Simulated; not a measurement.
The bohrium ion Bh+, configuration [Rn] 5f14 6d4 7s2. Method: Dirac Kohn-Sham, BLYP, spin-unpolarised, spherical densities, point nucleus; open shells are shared between the two j in proportion to 2j + 1; computed with a radial shooting solver on a logarithmic mesh with Libxc functionals.

Normalised radial functions P(r) = r R(r) (large component), r in bohr:

```
   r/bohr * 5f5/2 (the largest magnitude, 1.21, reaches the edge; | marks zero)
 0.002233                             *
   0.0026                             *
 0.003051                             *
 0.003552                             *
 0.004168                             *
 0.004852                             *
 0.005694                             *
 0.006629                             *
 0.007779                             *
 0.009056                             *
  0.01063                             *
  0.01237                             *
   0.0144                             *
   0.0169                             *
  0.01968                             *
  0.02309                             *
  0.02688                             *
  0.03155                             *
  0.03673                             |*
   0.0431                             |*
  0.05017                             | *
  0.05888                             |  *
  0.06854                             |   *
  0.08044                             |     *
  0.09364                             |       *
   0.1099                             |         *
   0.1279                             |           *
   0.1501                             |             *
   0.1748                             |              *
   0.2051                             |             *
   0.2388                             |           *
   0.2802                             |     *
   0.3262                             *
   0.3797                     *       |
   0.4456             *               |
   0.5188      *                      |
   0.6088   *                         |
   0.7087  *                          |
   0.8317    *                        |
   0.9682        *                    |
    1.136            *                |
    1.323                 *           |
    1.552                     *       |
    1.807                        *    |
    2.121                          *  |
    2.469                            *|
    2.897                            *|
    3.373                             *
    3.958                             *
    4.608                             *
    5.407                             *
    6.295                             *
    7.387                             *
      8.6                             *
```

5f5/2: eigenvalue -47.095 eV, 1 radial node at r = 0.324 bohr, <r> = 0.822 bohr, 90 % of the charge inside 1.26 bohr.

The calculation behind this took 0.25 s on one thread (processor not recorded).
